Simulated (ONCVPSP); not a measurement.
**Scattering properties, ONCV potential for thorium (Th)**

Th (Z = 90), optimised norm-conserving Vanderbilt (ONCV), made with ONCVPSP 4.0.1 (PBE, scalar-relativistic). Core [Xe] 4f14 5d10, reference 6s2 6p6 6d2 7s2. Waves: 6s+7s: rc 2.70 bohr, ncon 4, nbas 7, qcut 5.2 1/bohr, 2 projectors; 6p: rc 1.80 bohr, ncon 4, nbas 7, qcut 4.9 1/bohr, 2 projectors, debl 0.9 Ha; 6d: rc 3.20 bohr, ncon 4, nbas 8, qcut 3.3 1/bohr, 2 projectors, debl 3.1 Ha; f scattering state at 0.16 Ha: rc 3.00 bohr, ncon 4, nbas 9, qcut 4 1/bohr, 3 projectors, debl 2.1 Ha. Local part: polynomial inside 1.40 bohr (lpopt 1, dvloc0 2 Ha). Core correction: Teter function, fcfact 3.25, rcfact 1.25.

In the f channel the program set the typed energies aside and used -0.140, 1.960, 4.060 Ha.

The phase is arctan(r·R′/R) of the radial function R(r), unwrapped; energies in Ha, scanned from -3 to 5 Ha. A pole is an energy at which the radial function vanishes at the test radius. The pseudo phase is shifted by a multiple of π to meet the all-electron one at the reference energy, and phase errors are pseudo minus all-electron; the curves can meet again beyond the range given. Levels narrower than the energy grid can be missing from the lists of poles.

A narrow feature of the pseudo curve, probably an extra level, lies near 0.58 Ha in the s channel; the grid steps over it, so the window and error are not given (n/a).

Problem. For each channel, where are the poles, and over which energies does the pseudopotential scatter like the atom?

Solution.

| channel | radius (bohr) | reference energy (Ha) | poles, all-electron | poles, pseudo | unbroken range about the reference energy with phases within 0.05 rad | phase error 1 Ha above the reference energy (rad) |
| --- | --- | --- | --- | --- | --- | --- |
| s | 2.73 | -0.16 | -1.59, 2.06 | -1.59, 2.07 | n/a | n/a |
| p | 1.83 | -0.86 | 1.60 | 1.58, 3.67 | below 2.8 | -0.000 |
| d | 3.25 | -0.11 | 0.28, 2.85 | 0.28, 2.85 | below 1.1 | -0.009 |
| f | 3.05 | -0.14 | -0.07, 1.94 | -0.07, 1.94 | below 0.4 | +0.044 |

Note: ghosts flagged at negative energy: f at -146.2 eV; GHOST(+) flagged for s at 16.6 eV, p at 94.9 eV. A true bound ghost makes a file unfit for plane-wave use.

Phases in the d channel:

```csv
E (Ha),all-electron,pseudo
-2.98,1.422,1.422
-2.54,1.406,1.406
-2.10,1.385,1.385
-1.66,1.352,1.352
-1.22,1.295,1.295
-0.78,1.158,1.157
-0.34,0.238,0.236
0.10,-1.441,-1.442
0.54,-1.702,-1.704
0.98,-2.062,-2.078
1.42,-4.006,-4.037
1.86,-4.513,-4.517
2.30,-4.634,-4.635
2.74,-4.699,-4.699
3.18,-4.752,-4.752
3.62,-4.818,-4.822
4.06,-4.961,-5.015
4.50,-6.122,-7.353
4.94,-7.576,-7.774
```

Cost: the ONCVPSP run behind this needed 7 s of wall time on one thread (processor not recorded).
